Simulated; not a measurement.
Calculated with an electronic-structure code (gas phase, PBE0-D4/def2-TZVP geometries, no zero-point term in ΔE). CCSD(T)/CBS adds triple-zeta CCSD(T) − MP2 to the extrapolated MP2 energy (def2 sets, frozen cores). Functionals use def2-TZVPP. Each species was taken in one conformer, which may not be the lowest.

Reaction (redistribution): `O[Si]([SiH3])(Cl)Cl` + `C=C[CH2][AlH][Cl]` → `C=C[Si](O)(Cl)Cl` + `[SiH3][CH2][AlH][Cl]`

```tsv
level	ΔE (kJ/mol)	difference from CCSD(T)/CBS
LDA (SPW92)	-19.2	36.3
PBE-D4	-29.6	25.9
r2SCAN-D4	-40.1	15.4
BHLYP-D4	-58.6	-3.1
ωB97X-V	-49.2	6.3
B2PLYP	-56.3	-0.8
PBE	-30.7	24.8
revPBE	-35.0	20.5
r2SCAN	-40.1	15.4
LC-ωPBE	-46.7	8.8
HF/def2-SVP	-76.9	-21.4
MP2/def2-SVP	-57.3	-1.8
HF/def2-TZVPP	-75.5	-20.0
MP2/def2-TZVPP	-57.6	-2.1
CCSD(T)/def2-TZVPP	-56.5	-1.0
MP2/CBS(def2)	-56.6	-1.1
CCSD(T)/CBS	-55.5	0
```

Largest T1 diagnostic among the species: 0.011.

Leaving LDA and LC-ωPBE aside and taking each functional with its dispersion term where it has one, the values spread over 29.0 kJ/mol, from BHLYP-D4 to PBE-D4. LDA lies +11.5 kJ/mol from PBE without D4. In def2-TZVPP, CCSD(T) changes the Hartree–Fock value by +18.9 kJ/mol (the triples alone add +3.9 kJ/mol) and MP2 changes it by +17.9 kJ/mol.

CCSD(T)/CBS has its own doubt, a few kJ/mol and more with outer-core shells, so smaller differences from it don't rank the levels.

Wall times of runs on species here (9 to 11 atoms): PBE-D4/def2-TZVPP single point (4 runs), 2.1 to 11 s each on 2 to 4 threads, plus one NVIDIA H100 GPU for one of the runs; PBE0-D4/def2-TZVP vibrational analysis (4 runs), 77 s to 5.2 min each on 2 to 4 threads, plus one NVIDIA H100 GPU for one of the runs. They ran on various AMD EPYC and Intel Xeon processors. The hosts and some GPUs were shared, and the program was a development build.
